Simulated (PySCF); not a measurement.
Atom-mapped SMILES (the numbers label the heavy atoms): `[CH3:1][C:2]#[C:3][SiH:4]([C:5]#[C:6][CH3:7])[O:8][CH3:9]`; H(Xn) means a hydrogen on atom n.

Method: NMR shieldings at PBE0/pcSseg-1/GIAO, structure optimised with GFN2-xTB, in PySCF 2.14 (single conformer, rapidly exchanging positions averaged, non-relativistic, isolated molecule).

Referencing at the same level of theory: ¹³C (186.93 ppm) and ¹H (31.72 ppm) and ²⁹Si (349.16 ppm) vs TMS; ¹⁷O (336.08 ppm) against H2O.

```
      atoms  nucleus  count  Hirshfeld charge  δ (ppm)
      C2/C6      ¹³C      2             -0.02    110.1
         O8      ¹⁷O      1             -0.22     19.3
H(C1)/H(C7)       ¹H      6              0.06        ?
      C1/C7      ¹³C      2             -0.09        ?
      C3/C5      ¹³C      2             -0.19     85.2
      H(C9)       ¹H      3              0.04     3.81
     H(Si4)       ¹H      1             -0.07     4.78
        Si4     ²⁹Si      1              0.43        ?
         C9      ¹³C      1             -0.04     51.6
```

Question: Estimate the values marked ?.

Answer: 
- C1/C7: 5.8 ppm, propargylic methyl carbon; a saturated carbon with 1 carbon neighbour and no heteroatom attached
- H(C1)/H(C7): 2.07 ppm, hydrogen on a propargylic methyl carbon
- Si4: -65.9 ppm, silicon bonded to 2 C, O, H

Shifts are as computed. Against solution values, carbons near 30 ppm lie about +3 ppm off and those near 130 ppm about +5 ppm. Of 1211 compounds with measured shifts, 218 miss one by over three times the rms of a fit or turn the order of signals round; such compounds aren't used in these exercises. Experimental scales use liquid or dissolved standards, which lie at an offset from isolated H2O (liquid H2O: subtract about 36 ppm).

Cost: the PBE0/pcSseg-1 NMR shielding run behind this (19 atoms in its input) took 48 s of wall time on one thread (processor not recorded).
